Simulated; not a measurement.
Isolated molecules relaxed with PBE0-D4/def2-TZVP; ΔE leaves out vibrations. CCSD(T)/CBS is the MP2 limit (def2-TZVPP, def2-QZVPP) plus CCSD(T) − MP2 in def2-TZVPP, frozen cores. DFT in def2-TZVPP. One conformer a species, not always the lowest.

Consider the substitution at a C–C bond: `CC(F)C(F)(F)CF` + CH₃NH₂ → `CNC(C)F` + `FCC(F)F`.

`CC(F)C(F)(F)CF`:

```xyz
14

C     1.472    1.097   -0.649
C     0.665   -0.143   -0.380
F     1.374   -0.992    0.455
C    -0.668    0.142    0.300
F    -1.411    0.898   -0.550
F    -0.479    0.873    1.429
C    -1.452   -1.089    0.702
F    -1.669   -1.879   -0.399
H     1.690    1.622    0.281
H     2.410    0.823   -1.132
H     0.922    1.766   -1.313
H     0.449   -0.693   -1.300
H    -2.414   -0.771    1.112
H    -0.887   -1.653    1.446
```

CH₃NH₂:

```xyz
7

C    -0.378   -0.408    0.114
N     0.456    0.625   -0.476
H    -0.176   -0.630    1.172
H    -0.258   -1.337   -0.449
H    -1.428   -0.119    0.030
H     1.433    0.371   -0.418
H     0.351    1.498    0.026
```

`CNC(C)F`:

```xyz
13

C     0.592   -1.768   -0.376
N    -0.227   -0.576   -0.461
C     0.220    0.534    0.272
C    -0.677    1.731    0.107
F     0.293    0.255    1.664
H     0.661   -2.186    0.635
H     1.604   -1.532   -0.714
H     0.191   -2.531   -1.045
H    -1.201   -0.770   -0.271
H     1.253    0.755   -0.015
H    -0.686    2.052   -0.936
H    -1.697    1.482    0.408
H    -0.327    2.553    0.731
```

`FCC(F)F`:

Cartesian coordinates in Å:
```
F -0.415 1.613 -0.618
C -0.438 0.573 0.277
C 0.457 -0.534 -0.223
F -0.068 -1.098 -1.333
F 0.529 -1.489 0.737
H -1.461 0.200 0.374
H -0.073 0.926 1.246
H 1.469 -0.191 -0.460
```

```tsv
level	ΔE (kJ/mol)
PBE-D4	-5.9
CCSD/def2-TZVPP	1.5
```

Q: What does CCSD(T)/CBS give? (Best estimate.)

A: the program gave: +2.6 kJ/mol. The listed levels differ from it by -8.5, -1.1 kJ/mol.

Largest T1 diagnostic among the species: 0.011.

In def2-TZVPP, CCSD(T) changes the Hartree–Fock value by +6.8 kJ/mol (the triples alone add +0.3 kJ/mol) and MP2 changes it by +4.7 kJ/mol. From PBE to PBE0 (25 % exact exchange), in def2-TZVPP and without D4, ΔE moves by +3.0 kJ/mol.

CCSD(T)/CBS has its own doubt, a few kJ/mol and more with outer-core shells, so smaller differences from it don't rank the levels.

Wall-clock times of runs on species here (7 to 14 atoms): PBE-D4/def2-TZVPP single point (4 runs), 1.1 to 14 s each on 2 to 4 threads, plus one NVIDIA H100 GPU for one of the runs; MP2/def2-QZVPP single point (4 runs), 4.9 to 31 s each on 2 to 4 threads, plus one NVIDIA H100 GPU for one of the runs; PBE0-D4/def2-TZVP relaxation (4 runs), 4.4 to 24 s each on 2 to 4 threads, plus one NVIDIA H100 GPU for one of the runs; PBE0-D4/def2-TZVP vibrational analysis (2 runs), 25 to 59 s each on 2 threads. They ran on AMD EPYC 7R13 or Arm Neoverse V1 (where recorded). Some hosts and some GPUs were shared, so the times are rough. The program was a development build.
